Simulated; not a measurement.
Bond length: PBE against PBE0 for 16 species with Si–H bonds (Å; each level at its own relaxed geometries; where no basis is named, def2-TZVP; DFT functionals carry a dispersion term only where D3 is named).

```json
[
 {"species": "CH8OSi2 (SMILES OC[SiH2][SiH3]), singlet", "quantity": "mean Si–H bond", "PBE": "1.499", "PBE0": "1.490", "PBE − PBE0": "+0.009"},
 {"species": "CH12Si4 (SMILES C[Si]([SiH3])([SiH3])[SiH3]), singlet", "quantity": "mean Si–H bond", "PBE": "1.498", "PBE0": "1.489", "PBE − PBE0": "+0.009"},
 {"species": "C2H9FSi2 (SMILES C[SiH2][C@@H](F)[SiH3]), singlet", "quantity": "mean Si–H bond", "PBE": "1.496", "PBE0": "1.487", "PBE − PBE0": "+0.009"},
 {"species": "CH6Si3, C1[Si][SiH2][SiH2]1 (C1), singlet", "quantity": "mean Si–H bond", "PBE": "1.499", "PBE0": "1.490", "PBE − PBE0": "+0.009"},
 {"species": "CH7NSi (SMILES NC[SiH3]), singlet", "quantity": "mean Si–H bond", "PBE": "1.497", "PBE0": "1.488", "PBE − PBE0": "+0.009"},
 {"species": "CH5NSi2 (SMILES [SiH3]C1=N[SiH2]1), singlet", "quantity": "mean Si–H bond", "PBE": "1.490", "PBE0": "1.481", "PBE − PBE0": "+0.009"},
 {"species": "C4H12Si (SMILES CC[SiH](C)C), singlet", "quantity": "mean Si–H bond", "PBE": "1.505", "PBE0": "1.496", "PBE − PBE0": "+0.009"},
 {"species": "C2H12Si3 (SMILES C[Si@@H]([SiH3])C[SiH3]), singlet", "quantity": "mean Si–H bond", "PBE": "1.499", "PBE0": "1.490", "PBE − PBE0": "+0.009"},
 {"species": "C5H8Si (SMILES C1=C[SiH2]C=CC1), singlet", "quantity": "mean Si–H bond", "PBE": "1.502", "PBE0": "1.492", "PBE − PBE0": "+0.010"},
 {"species": "Cl2H2O2Si2 (SMILES Cl[Si]1(Cl)O[SiH2]O1), singlet", "quantity": "mean Si–H bond", "PBE": "1.488", "PBE0": "1.477", "PBE − PBE0": "+0.010"},
 {"species": "Cl2H4O2Si2 (SMILES O[SiH](O)[SiH](Cl)Cl), singlet", "quantity": "mean Si–H bond", "PBE": "1.491", "PBE0": "1.481", "PBE − PBE0": "+0.010"},
 {"species": "H6S2Si2 (SMILES S[SiH2][SiH2]S), singlet", "quantity": "mean Si–H bond", "PBE": "1.497", "PBE0": "1.487", "PBE − PBE0": "+0.010"},
 {"species": "H4O2Si3, bonds 4 H–Si, 4 O–Si, 1 Si–Si (C2v), singlet", "quantity": "mean Si–H bond", "PBE": "1.496", "PBE0": "1.486", "PBE − PBE0": "+0.010"},
 {"species": "C2H9NSi2, CC[Si@H]1N[SiH2]1 (C1), singlet", "quantity": "mean Si–H bond", "PBE": "1.501", "PBE0": "1.490", "PBE − PBE0": "+0.011"},
 {"species": "C2H6F2Si2, C=[Si](C)[SiH](F)F (C1), singlet", "quantity": "mean Si–H bond", "PBE": "1.492", "PBE0": "1.481", "PBE − PBE0": "+0.011"},
 {"species": "Ge2H6Si2, bonds 1 Ge–Ge, 2 Ge–H, 4 Ge–Si, 4 H–Si (Cs), singlet", "quantity": "mean Si–H bond", "PBE": "1.498", "PBE0": "1.487", "PBE − PBE0": "+0.011"}
]
```

Over these rows PBE lies above PBE0 in 16 and below it in 0. Mean signed difference +0.010 Å (median +0.009), mean absolute 0.010 Å. Range: +0.009 (CH8OSi2 (SMILES OC[SiH2][SiH3]), singlet) to +0.011 (C2H9NSi2, CC[Si@H]1N[SiH2]1 (C1), singlet); nearest: CH8OSi2 (SMILES OC[SiH2][SiH3]), singlet; CH12Si4 (SMILES C[Si]([SiH3])([SiH3])[SiH3]), singlet; C2H9FSi2 (SMILES C[SiH2][C@@H](F)[SiH3]), singlet; CH6Si3, C1[Si][SiH2][SiH2]1 (C1), singlet; CH7NSi (SMILES NC[SiH3]), singlet; CH5NSi2 (SMILES [SiH3]C1=N[SiH2]1), singlet; C4H12Si (SMILES CC[SiH](C)C), singlet; C2H12Si3 (SMILES C[Si@@H]([SiH3])C[SiH3]), singlet.

PBE0 is itself an approximate functional, so these are differences between two approximations. How the rows were picked: each rests on the lowest structure that PBE0 found for a species, here main-group singlets alone whose bonds of this kind lie within 0.06 Å of each other, and only if it has the bonds drawn (isomer and cluster sets apart). 230 such values of this class stand on points that pass the checks (modes over 15 cm⁻¹, clear bonding, no singlet with degenerate open orbitals and, where defined, T1 under 0.022 for singlets or 0.03 for open shells and <S²> within 0.1 of the pure value); species with a large T1 in CCSD(T) are not taken. For 220 of them PBE reaches like points (same bonds, angles within 12°, torsions within 30°, angle sums at three-coordinate atoms within 8°) that pass too; the other 10 are left out, so the spread may be understated. These 16, one a species, are a random draw from those not tabulated elsewhere. Differences are taken before rounding.
